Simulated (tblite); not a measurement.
C₄H₄O₂Si.
SMILES with atom numbers: `[CH:1]#[C:2][Si:3]([OH:4])([OH:5])[C:6]#[CH:7]` (hydrogens: H8 on C1; H9 on O4; H10 on O5; H11 on C7)

Computed with GFN2-xTB (tblite), gas phase: L-BFGS steps from a force-field or distance-geometry start until the largest atomic force falls under 0.01 eV/Å.

Geometry at step 10:
```
atom  x, y, z in Å
C1     -1.9008   -1.4513   -1.1255
C2     -1.1725   -0.6620   -0.5851
Si3    -0.0718    0.5638    0.2685
O4     -0.6012    0.7435    1.8026
O5     -0.1328    2.0017   -0.4869
C6      1.6840   -0.0368    0.1976
C7      2.8088   -0.4617    0.1312
H8     -2.5206   -2.1428   -1.6037
H9     -0.9780    0.0094    2.2856
H10    -0.9068    2.2552   -0.9858
H11     3.7971   -0.8164    0.0754
```

Task: What forces act on the atoms?

Result: 
```json
{"atom": "C1", "Fx (eV/Å)": "0.278", "Fy (eV/Å)": "0.264", "Fz (eV/Å)": "0.180"}
{"atom": "C2", "Fx (eV/Å)": "-0.137", "Fy (eV/Å)": "-0.236", "Fz (eV/Å)": "-0.164"}
{"atom": "Si3", "Fx (eV/Å)": "0.040", "Fy (eV/Å)": "0.037", "Fz (eV/Å)": "0.033"}
{"atom": "O4", "Fx (eV/Å)": "-0.105", "Fy (eV/Å)": "-0.077", "Fz (eV/Å)": "0.051"}
{"atom": "O5", "Fx (eV/Å)": "-0.006", "Fy (eV/Å)": "-0.061", "Fz (eV/Å)": "-0.026"}
{"atom": "C6", "Fx (eV/Å)": "0.222", "Fy (eV/Å)": "-0.072", "Fz (eV/Å)": "-0.023"}
{"atom": "C7", "Fx (eV/Å)": "-0.379", "Fy (eV/Å)": "0.158", "Fz (eV/Å)": "0.026"}
{"atom": "H8", "Fx (eV/Å)": "-0.192", "Fy (eV/Å)": "-0.191", "Fz (eV/Å)": "-0.131"}
{"atom": "H9", "Fx (eV/Å)": "0.165", "Fy (eV/Å)": "0.165", "Fz (eV/Å)": "-0.083"}
{"atom": "H10", "Fx (eV/Å)": "0.104", "Fy (eV/Å)": "0.020", "Fz (eV/Å)": "0.130"}
{"atom": "H11", "Fx (eV/Å)": "0.011", "Fy (eV/Å)": "-0.007", "Fz (eV/Å)": "0.006"}
```

The largest, 0.42 eV/Å, acts on C1 (C7 within 3 % of it); the rms over all components is 0.147 eV/Å. The forces sum to zero within rounding, as they must for an isolated molecule in no field.

Task: Give the force on C1 in Eh/bohr and in nN.

Result: 0.424 eV/Å ÷ 51.422 = 0.00824 Eh/bohr, and 0.424 eV/Å × 1.602 = 0.68 nN.

Task: How far is this geometry from the end of the optimisation?

Result: 0.082 eV above it, and 0.313 Å rms away after alignment. The bonds farthest from their final lengths, with half the difference of the two atoms' forces along the bond (positive lengthens):

```json
{"bond": "C1–H8", "now (Å)": "1.045", "final (Å)": "1.052", "force along bond (eV/Å)": "+0.36"}
{"bond": "O4–H9", "now (Å)": "0.956", "final (Å)": "0.951", "force along bond (eV/Å)": "-0.18"}
{"bond": "Si3–O5", "now (Å)": "1.625", "final (Å)": "1.621", "force along bond (eV/Å)": "-0.03"}
{"bond": "Si3–O4", "now (Å)": "1.633", "final (Å)": "1.636", "force along bond (eV/Å)": "+0.03"}
{"bond": "C6≡C7", "now (Å)": "1.204", "final (Å)": "1.201", "force along bond (eV/Å)": "-0.32"}
{"bond": "C2–Si3", "now (Å)": "1.855", "final (Å)": "1.858", "force along bond (eV/Å)": "+0.19"}
```

The angle farthest from its final value is O4–Si3–O5, 109.1° against 105.9°.

The cost below is that of the whole relaxation. Time: 0.75 s of wall time. Hardware: Arm Neoverse N1, one thread, no GPU, shared host.
